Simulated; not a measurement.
One start relaxed at several levels (unnamed code in 6-31G; correlated levels with the program's default frozen cores; the program runs restricted): [SiH5]+, start shape: square pyramidal.

```xyz
6

Si     0.0000     0.0000    -0.0385
H      0.0000     0.0000     1.3348
H      1.3433     0.0000    -0.3241
H      0.0000     1.3433    -0.3241
H     -1.3433     0.0000    -0.3241
H      0.0000    -1.3433    -0.3241
```
Charge +1, spin multiplicity 1.

FCI started from a stationary point reached with frozen-core CCSD(T)/6-31G. The start has about C4v symmetry, which a relaxation tends to keep; saddle points are then followed down their imaginary modes, and whether a run stops on one can hang on numerical noise. Bonds are judged by distance (1.2 times the sum of covalent radii, 1.32 for bridging hydrogen, 1.5 where pieces are held stiffly; atoms across a flat four-ring of two O, N, S or halogen bridges, and doubly bridged s-block atoms, are not joined).

| level | first stationary point | lowering from it (kcal/mol) | final structure | point group | Si–H bonds (Å) | H–H bonds (Å) | lowest mode (cm⁻¹) | rough cost (core-s, shared machine) |
|---|---|---|---|---|---|---|---|---|
| HF | saddle of order 2, 987i, 987i cm⁻¹ | 82.9 | complex of H3Si + H2 (closest contact Si···H 2.4 Å, total charge +1); an H2 unit (H–H 0.74 Å) sits side-on at Si | Cs | 1.470 | 0.740 | 15 | 40 |
| PBE | saddle of order 2, 628i, 628i cm⁻¹ | 45.4 | unit of H3Si + H2 held by a long Si···H bond of 2.00 Å (total charge +1); an H2 unit (H–H 0.78 Å) sits side-on at Si | Cs | 1.497 to 1.499 | 0.781 | 53 | 60 |
| MP2 | saddle of order 2, 831i, 831i cm⁻¹ | 70.5 | complex of H3Si + H2 (closest contact Si···H 2.3 Å, total charge +1); an H2 unit (H–H 0.75 Å) sits side-on at Si | Cs | 1.484 | 0.751 | 11 | 50 |
| CCSD(T) | very flat minimum (lowest mode 15 cm⁻¹; its symmetry is not resolved) | 0.0 | complex of H3Si + H2 (closest contact Si···H 2.3 Å, total charge +1); an H2 unit (H–H 0.76 Å) sits side-on at Si | Cs | 1.496 to 1.497 | 0.759 | 15 | 50 |
| FCI | not proven a minimum (small imaginary modes left: 10i cm⁻¹) | 0.0 | complex of H3Si + H2 (closest contact Si···H 2.3 Å, total charge +1); an H2 unit (H–H 0.76 Å) sits side-on at Si | Cs | 1.497 | 0.759 | 10i | 2000 (from a pre-relaxed start) |

HF, PBE, MP2: At the end point: Which piece holds the charge is not read from the run.
HF, MP2: At the end point: Distances between the pieces and their soft modes are only loosely converged.
CCSD(T), FCI: Which piece holds the charge is not read from the run.
CCSD(T), FCI: Distances between the pieces and their soft modes are only loosely converged.
FCI: Full CI is exact only within this basis and frozen core, and gives the lowest state of the symmetry of its starting determinant.
